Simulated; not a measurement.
Results of a calculation; reference values are marked as such.
All-electron atom: K III in [Ne] 3s1 3p5 4s1 (not the ground configuration).

Level of theory: scalar-relativistic Kohn-Sham, PBE, spin-polarised, spherical densities, finite nucleus; open shells are filled with parallel spins first; Fermi nuclear charge, rms radius 3.4349 fm (a radial shooting solver on a logarithmic mesh with Libxc functionals).

Energy parts (hartree):
total: -599.18355
kinetic: 602.85116
electron-nucleus: -1407.71127
Hartree: 238.05180
exchange-correlation: -32.37524

Orbitals (lengths in bohr, moments of r in powers of bohr):
orbital  occ.  eigenvalue (hartree)      <r^4>
1s up       1             -130.7352  0.0002013
1s down     1             -130.7103  0.0002013
2s up       1             -14.23709    0.05634
2s down     1             -14.21280    0.05603
2p up       3             -11.55060    0.04838
2p down     3             -11.52212    0.04804
3s up       1              -2.39272      4.322
3s down     0              -2.27133      4.499
3p up       3              -1.74425      6.423
3p down     2              -1.62985      6.835
3d up       0              -0.81513      19.90
3d down     0              -0.71955      22.72
4s up       1              -0.63182      183.0
4s down     0              -0.56751      181.7
4p up       0              -0.48615      319.2

The highest occupied level is 4s up at -17.193 eV. The configuration is held as typed, so some empty levels lie below it. The electron density at the nucleus is 5197 e/bohr^3 (large components only). Summed over all electrons, <r^2> = 24.02 bohr^2, which gives a Langevin (diamagnetic) susceptibility term of -19 x 10^-6 cm^3/mol. Spin moment in Bohr magnetons: 3. The spin density at the nucleus is 30.84 e/bohr^3 (1s 0.07, 2s 0.17, 3s 26.39, 4s 4.20).

Run time: the run behind this took 0.18 s of wall time on one thread (processor not recorded).
